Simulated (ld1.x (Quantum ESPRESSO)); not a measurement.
## What one change does to a pseudopotential (polonium, TM)

| Item | Value |
| --- | --- |
| Element | Po (Z = 84) |
| Generator | ld1.x (Quantum ESPRESSO) 7.5 |
| Type | norm-conserving Troullier–Martins (Kleinman–Bylander form) |
| Functional | LDA (PZ) |
| Relativity | scalar-relativistic |
| Frozen core | [Xe] 4f14 |
| Valence charge | 16 |
| Reference configuration | 5d10 6s2 6p4 |
| Partial waves | 6p (bound): rc 1.85 bohr; 5d (bound): rc 1.45 bohr; 6s (bound): rc 1.50 bohr |
| Local potential | the s channel |
| Core correction | none |

Change: core correction a·sin(br)/r model core inside 0.78 bohr.

Cutoffs: the cutoffs (Ry, on a coarse ladder) from which the occupation-weighted sum of valence levels, in a spherical-Bessel basis at the reference potential, stays within 10 and 1 mRy of its value at 400 Ry; they do not see the model core or the augmentation charge, which bear on the density cutoff. Errors are all-electron minus pseudo energies relative to the spin-unpolarised reference configuration.

Task: Predict the effect on cutoff, ghosts and configuration errors.

Result: The potential gets neither clearly harder nor softer (70 Ry and 140 Ry → 70 Ry and 140 Ry); of the 9 tests that both files solve, the error grows in 6 and shrinks in 2 by more than 15 % and 0.3 meV (median size 2.3 → 4.1 meV); neither file shows a bound ghost. A model core, the more so a compact one, raises the density cutoff, which this test does not measure.

```tsv
quantity	base	changed
cutoff, loose	70 Ry	70 Ry
cutoff, tight	140 Ry	140 Ry
bound ghosts	none	none
error for 5d10 6s2 6p3, meV [ΔE 9.43 eV]	-2.3	-2.7
error for 5d10 6s2 6p2, meV [ΔE 26.72 eV]	-2.0	-5.0
error for 5d10 6s2 6p1, meV [ΔE 52.59 eV]	+1.3	-9.7
error for 5d9 6s2 6p5, meV [ΔE 29.28 eV]	-104	-147
error for 5d10 6s1 6p5, meV [ΔE 11.56 eV]	0.0	-4.1
error for 5d10 6s2 6p4.3, meV [ΔE -1.44 eV]	+0.8	+0.8
error for 5d10 6s2 6p0, meV [ΔE 87.61 eV]	+4.8	-26
error for 5d10 6s2 6p4 (spin-polarised), meV [ΔE -0.44 eV]	+6.6	+2.0
error for 5d10 6s2 6p3 (spin-polarised), meV [ΔE 8.22 eV]	+16	+1.1
s: phases at 1.99 bohr within 0.05 rad from the reference energy up to (Ry; the scan ends near 5)	1.1	1.1
p: phases at 1.99 bohr within 0.05 rad from the reference energy up to (Ry; the scan ends near 5)	to the end of the scan	to the end of the scan
d: phases at 1.99 bohr within 0.05 rad from the reference energy up to (Ry; the scan ends near 5)	1.4	1.4
```

Two timed runs behind this took 2.3 s of wall time each, on one thread (processor not recorded).
